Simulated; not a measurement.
The numbers below are computed, except where a source is named.
Ionisation ladder of scandium, from Sc to Sc20+. Each ion is in the ground configuration listed by NIST, and IE = E(next ion) - E(this ion), with E = 0 for the bare nucleus. Code: a radial shooting solver on a logarithmic mesh with Libxc functionals. Model: Dirac Kohn-Sham, exchange-only PBE, spin-unpolarised, spherical densities, finite nucleus; open shells fill j = l - 1/2 first; Fermi nuclear charge, rms radius 3.5459 fm.

| species | configuration | E (hartree) | IE, Delta-SCF (eV) | -e(HOMO) (eV) | HOMO | <r> HOMO (bohr) | IE, NIST (eV) | kind | error (eV) |
|---|---|---|---|---|---|---|---|---|---|
| Sc | [Ar] 3d1 4s2 | -763.23695 | 6.299 | 2.449 | 3d3/2 | 1.92 | 6.561 | exp. | -0.262 |
| Sc+ | [Ar] 3d1 4s1 | -763.00547 | 12.407 | 9.080 | 3d3/2 | 1.74 | 12.800 | exp. | -0.393 |
| Sc2+ | [Ar] 3d1 | -762.54952 | 23.879 | 17.026 | 3d3/2 | 1.62 | 24.757 | exp. | -0.878 |
| Sc3+ | [Ar] | -761.67200 | 72.380 | 63.109 | 3p3/2 | 1.14 | 73.489 | exp. | -1.109 |
| Sc4+ | [Ne] 3s2 3p5 | -759.01208 | 91.647 | 81.836 | 3p3/2 | 1.09 | 91.95 | semi-emp. | -0.303 |
| Sc5+ | [Ne] 3s2 3p4 | -755.64412 | 111.93 | 101.63 | 3p3/2 | 1.06 | 110.68 | semi-emp. | +1.3 |
| Sc6+ | [Ne] 3s2 3p3 | -751.53069 | 133.15 | 122.39 | 3p3/2 | 1.03 | 138.0 | semi-emp. | -4.8 |
| Sc7+ | [Ne] 3s2 3p2 | -746.63759 | 155.99 | 144.78 | 3p1/2 | 0.991 | 158.1 | semi-emp. | -2.1 |
| Sc8+ | [Ne] 3s2 3p1 | -740.90499 | 178.90 | 167.33 | 3p1/2 | 0.963 | 180.0 | exp. | -1.1 |
| Sc9+ | [Ne] 3s2 | -734.33045 | 225.48 | 213.58 | 3s1/2 | 0.928 | 225.18 | semi-emp. | +0.3 |
| Sc10+ | [Ne] 3s1 | -726.04427 | 249.64 | 237.45 | 3s1/2 | 0.908 | 249.80 | semi-emp. | -0.2 |
| Sc11+ | [Ne] | -716.87007 | 686.05 | 649.53 | 2p3/2 | 0.302 | 687.4 | exp. | -1.3 |
| Sc12+ | [He] 2s2 2p5 | -691.65831 | 760.86 | 723.01 | 2p3/2 | 0.295 | 758 | semi-emp. | +3.2 |
| Sc13+ | [He] 2s2 2p4 | -663.69719 | 838.27 | 799.14 | 2p3/2 | 0.288 | 833 | semi-emp. | +5.1 |
| Sc14+ | [He] 2s2 2p3 | -632.89148 | 918.11 | 877.80 | 2p3/2 | 0.281 | 927 | semi-emp. | -8.4 |
| Sc15+ | [He] 2s2 2p2 | -599.15155 | 1006.4 | 964.74 | 2p1/2 | 0.273 | 1008.6 | semi-emp. | -2.2 |
| Sc16+ | [He] 2s2 2p1 | -562.16546 | 1091.1 | 1048.5 | 2p1/2 | 0.267 | 1093.5 | semi-emp. | -2.4 |
| Sc17+ | [He] 2s2 | -522.06837 | 1214.1 | 1178.1 | 2s1/2 | 0.305 | 1213.1 | semi-emp. | +1.0 |
| Sc18+ | [He] 2s1 | -477.45019 | 1284.7 | 1249.9 | 2s1/2 | 0.302 | 1288.0 | theory | -3.3 |
| Sc19+ | [He] | -430.23883 | 5705.1 | 5547.4 | 1s1/2 | 0.0723 | 5674.9 | theory | +30.2 |
| Sc20+ | 1s1 | -220.57887 | 6002.3 | 5861.1 | 1s1/2 | 0.0712 | 6033.8 | theory | -31.5 |

Reference values: NIST Atomic Spectra Database (exp. = measured, semi-emp. = semi-empirical, theory = theoretical value adopted there). Errors are taken from the NIST values before rounding. The ionisation energy per charge of the ion left behind rises most, in proportion, at Sc19+ ([He]), from 67.615 to 285.26 eV. Against the entries that are not theoretical the mean signed error is -1.0 % and the largest -4.0 %. Spin polarisation and multiplet splitting are left out, so open shells lie too high by an amount that depends on their filling.

Beside tabulated values, note that spin-unpolarised runs miss the spin-polarisation part of the exchange energy of open shells.

Cost: 21 timed runs behind this needed 0.01 to 0.09 s of wall time each (median 0.05 s), on one thread (processor not recorded).
